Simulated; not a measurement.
The numbers below are computed, except where a source is named.
Bh II, configuration [Rn] 5f14 6d4 7s2.

Level of theory: Dirac Kohn-Sham, Wu-Cohen GGA, spin-unpolarised, spherical densities, finite nucleus; open shells are shared between the two j in proportion to 2j + 1; Fermi nuclear charge, rms radius 5.97 fm (estimated from 0.836 A^(1/3) + 0.57 fm) (a radial shooting solver on a logarithmic mesh with Libxc functionals).

Energy parts (hartree):
total: -41789.9213
kinetic: 56854.6595
electron-nucleus: -113113.8671
Hartree: 15107.2308
exchange-correlation: -637.9445

Orbitals (lengths in bohr, moments of r in powers of bohr; r(max) is where P^2 peaks):
| orbital | occ. | eigenvalue (hartree) | <r^2> | r(max) |
|---|---|---|---|---|
| 1s1/2 | 2 | -6219.592 | 0.0001653 | 0.005947 |
| 2s1/2 | 2 | -1236.240 | 0.002367 | 0.03780 |
| 2p1/2 | 2 | -1201.838 | 0.001554 | 0.02538 |
| 2p3/2 | 4 | -893.4834 | 0.002704 | 0.03652 |
| 3s1/2 | 2 | -326.8961 | 0.01551 | 0.1081 |
| 3p1/2 | 2 | -310.3199 | 0.01364 | 0.09875 |
| 3p3/2 | 4 | -236.5585 | 0.01962 | 0.1204 |
| 3d3/2 | 4 | -210.5035 | 0.01443 | 0.09141 |
| 3d5/2 | 6 | -197.1881 | 0.01597 | 0.09685 |
| 4s1/2 | 2 | -90.91049 | 0.07007 | 0.2393 |
| 4p1/2 | 2 | -82.93870 | 0.06836 | 0.2338 |
| 4p3/2 | 4 | -62.32013 | 0.09296 | 0.2740 |
| 4d3/2 | 4 | -49.83267 | 0.08907 | 0.2601 |
| 4d5/2 | 6 | -46.34639 | 0.09625 | 0.2707 |
| 4f5/2 | 6 | -29.91098 | 0.08408 | 0.2230 |
| 4f7/2 | 8 | -28.90607 | 0.08728 | 0.2275 |
| 5s1/2 | 2 | -22.53264 | 0.2768 | 0.4804 |
| 5p1/2 | 2 | -19.07403 | 0.2900 | 0.4866 |
| 5p3/2 | 4 | -13.40077 | 0.3935 | 0.5640 |
| 5d3/2 | 4 | -8.35015 | 0.4568 | 0.5883 |
| 5d5/2 | 6 | -7.52857 | 0.4961 | 0.6112 |
| 5f5/2 | 6 | -1.74469 | 0.7955 | 0.6806 |
| 5f7/2 | 8 | -1.59439 | 0.8404 | 0.6947 |
| 6s1/2 | 2 | -3.90593 | 1.242 | 0.9781 |
| 6p1/2 | 2 | -2.76247 | 1.471 | 1.039 |
| 6p3/2 | 4 | -1.74026 | 2.194 | 1.245 |
| 6d3/2 | 1.6 | -0.52268 | 4.501 | 1.582 |
| 6d5/2 | 2.4 | -0.45428 | 5.194 | 1.683 |
| 7s1/2 | 2 | -0.55224 | 8.090 | 2.364 |
| 7p1/2 | 0 | -0.33432 | 12.07 | 2.798 |
| 7p3/2 | 0 | -0.23859 | 18.58 | 3.446 |

The highest occupied level is 6d5/2 at -12.362 eV. For comparison, the ionisation energy in NIST's Atomic Spectra Database is 17.5 eV (semi-empirical). In exact Kohn-Sham theory the highest level is minus the ionisation energy, but local and semilocal functionals leave it too shallow, through self-interaction and a potential that decays too fast; potentials with the right tail come closer. The density falls to 0.001 e/bohr^3 at r = 4.37 bohr. Summed over all electrons, <r^2> = 72.15 bohr^2, which gives a Langevin (diamagnetic) susceptibility term of -57.1 x 10^-6 cm^3/mol. The electron density at the nucleus is 2.242e+07 e/bohr^3.

Beside tabulated values, note that spin-unpolarised runs miss the spin-polarisation part of the exchange energy of open shells.

Time and hardware: the calculation behind this took 0.23 s (wall time) on one thread of Arm Neoverse V2. The host was shared with other jobs, which can slow a run.
